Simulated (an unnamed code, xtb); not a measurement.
Relaxing a trial structure of CH2AlBrF+

The starting geometry of this gas-phase singlet has its atoms placed at random.

```csv
atom,x (Å),y (Å),z (Å)
C,-1.3018,-0.1485,-0.7000
Al,0.5724,-1.4106,0.7001
Br,1.1852,0.0683,-1.5114
F,1.1389,0.3916,0.5393
H,1.7513,-0.8659,-0.6634
H,-0.7048,0.8249,-0.2097
```

Q: One run relaxed it with r2SCAN-D4/def2-SVP. What is a likely outcome?

A: It ends as a structure with Br3 bridging H5 and C1, given below by its coordinates. Distances that change by over a tenth: C1–H6 (1.24 → 1.10 Å), Al2–F4 (1.90 → 1.63 Å), Br3–F4 (2.08 → 4.76 Å). Contacts that open: Al2–Br3 (2.73 → 3.26 Å), Al2–H5 (1.88 → 3.98 Å). Contacts that close: C1–Al2 (2.66 → 1.81 Å), C1–Br3 (2.62 → 1.86 Å).

The energy falls by 7.14 eV over 24 steps:

| step | E − E(last) (eV) |
| --- | --- |
| 1 | 7.139 |
| 4 | 2.490 |
| 6 | 1.772 |
| 9 | 1.078 |
| 11 | 0.795 |
| 14 | 0.487 |
| 16 | 0.257 |
| 19 | 0.018 |
| 21 | 0.002 |
| 24 | 0.000 |

Final geometry (Å):

```tsv
atom	x (Å)	y (Å)	z (Å)
C	-0.0663	-0.0172	-0.4886
Al	0.4484	-0.3695	1.2115
Br	1.0487	0.5738	-1.8527
F	0.9137	-0.6545	2.7453
H	1.4076	-0.6202	-2.6444
H	-1.1108	-0.0525	-0.8163
```

From the same start GFN2-xTB reaches the same bonding as this run.

From so rough a start the end depends on the optimiser's path, so another program may land elsewhere. No frequencies were run, so the end isn't proven a minimum. Run with the unnamed code, 24 s on 2 threads of Intel(R) Xeon(R) 6975P-C (Granite Rapids) (shared host).
